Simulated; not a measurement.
Reactions of C2H7AlSn, SMILES `[CH3][Al]1[CH2][SnH2]1`.

Program: an electronic-structure code. Geometries: PBE0-D4/def2-TZVP. ΔE: electronic, gas phase. CBS: MP2 limit from def2 TZ/QZ plus the TZ coupled-cluster correction, frozen cores. This one scheme is used for every species, atoms too. Open shells (•) are unrestricted, without spin–orbit coupling. Spin–orbit coupling would lower the free atoms: a little for Al, C; strongly for Sn. Elements past krypton have def2 core potentials. For Ge, Hf, Sn outer-core shells are correlated without core-valence functions, so the limit isn't a true one: a few kJ/mol of doubt a bond, and 10 to 20 or more in all where bonds break to atoms. Scalar relativity is left out up to krypton. Each species was taken in one conformer, which may not be the lowest.

```tsv
reaction	CCSD/CBS(def2) (kJ/mol)	CCSD(T)/CBS(def2) (kJ/mol)
`[CH3][Al]1[CH2][SnH2]1` → `[CH2]1[AlH][SnH2]1` + `[CH2]` (triplet)	474	486
`[CH3][Al]1[CH2][SnH2]1` → Al• + 2 C• + 7 H• + Sn•	3423	3474
`[CH3][Al]1[CH2][SnH2]1` + `C[O][Hf]([Cl])([N](C)C)[N](C)C` → `[CH2]1[AlH][SnH2]1` + `CC[O][Hf]([Cl])([N](C)C)[N](C)C`	34	34
`[CH3][Al]1[CH2][SnH2]1` → `[AlH2]/[CH]=[CH]/[SnH3]`	76	80
`[CH3][Al]1[CH2][SnH2]1` + H₂ → `[CH2]1[AlH][SnH2]1` + CH₄	-21	-17
`[CH3][Al]1[CH2][SnH2]1` + `CC(N)=S` → `CNC(C)=S` + `[CH2]1[AlH][SnH2]1`	77	77
`[CH3][Al]1[CH2][SnH2]1` → `C=[C]([AlH2])[SnH3]`	67	70
`[CH3][Al]1[CH2][SnH2]1` + `[OH][GeH]([OH])[OH]` → `C[O][GeH]([OH])[OH]` + `[CH2]1[AlH][SnH2]1`	107	108
```

Largest T1 diagnostic: 0.018, for Al•.

Wall times of runs on species here (2 to 28 atoms): PBE0-D4/def2-TZVP relaxation (13 runs), 0.15 s to 5.1 min each on 2 to 11 threads, plus one NVIDIA H100 GPU for 2 of the runs; PBE0-D4/def2-TZVP vibrational analysis (8 runs), 0.15 s to 3.5 min each on 2 to 4 threads. They ran on various AMD EPYC, Arm Neoverse and Intel Xeon processors (where recorded). Some hosts and some GPUs were shared, so the times are rough. The program was a development build.
